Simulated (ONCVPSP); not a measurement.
# Cutoff test, Hf (Z = 72), ONCV

| Item | Value |
| --- | --- |
| Element | hafnium |
| Generator | ONCVPSP 4.0.1 |
| Type | optimised norm-conserving Vanderbilt (ONCV) |
| Functional | PBEsol |
| Relativity | scalar-relativistic |
| Frozen core | [Xe] 4f14 |
| Valence charge | 4 |
| Reference configuration | 5d2 6s1.75 (charge +0.25) |
| Partial waves | 6s: rc 3.05 bohr, ncon 3, nbas 8, qcut 1.9 1/bohr, 1 projector; p scattering state at 0.29 Ha: rc 2.58 bohr, ncon 4, nbas 9, qcut 2.8 1/bohr, 1 projector; 5d: rc 1.90 bohr, ncon 5, nbas 9, qcut 4.4 1/bohr, 2 projectors, debl 1.6 Ha |
| Local potential | polynomial inside 1.40 bohr (lpopt 5, dvloc0 0 Ha) |
| Core correction | none |

For each optimised wave give the share of its norm inside rc, the residual kinetic energy above qcut (Ha) and the cutoffs (Ha) for errors of 10, 1, 0.1 and 0.01 mHa per electron.

| wave | norm inside rc | residual KE | 10 mHa | 1 mHa | 0.1 mHa | 0.01 mHa |
| --- | --- | --- | --- | --- | --- | --- |
| 6s | 0.438 | 2.5e-03 | 1.2 | 3.6 | 19.8 | 37.6 |
| p projector 1 | 0.106 | 9.3e-04 | 1.2 | 3.1 | 37.1 | 44.3 |
| 5d | 0.384 | 4.2e-03 | 8.4 | 12.3 | 60.4 | 77.8 |
| d projector 2 | 0.104 | 7.5e-03 | 9.2 | 12.3 | 24.2 | 70.9 |

The occupied waves need 12 Ha and 60 Ha for 1 and 0.1 mHa. Note: ghosts flagged at negative energy: s at -121.5 eV, p at -50.6 eV; no localised positive-energy state flagged. A true bound ghost makes a file unfit for plane-wave use.

The ONCVPSP run behind this took 4.5 s (wall time) on one thread (processor not recorded).
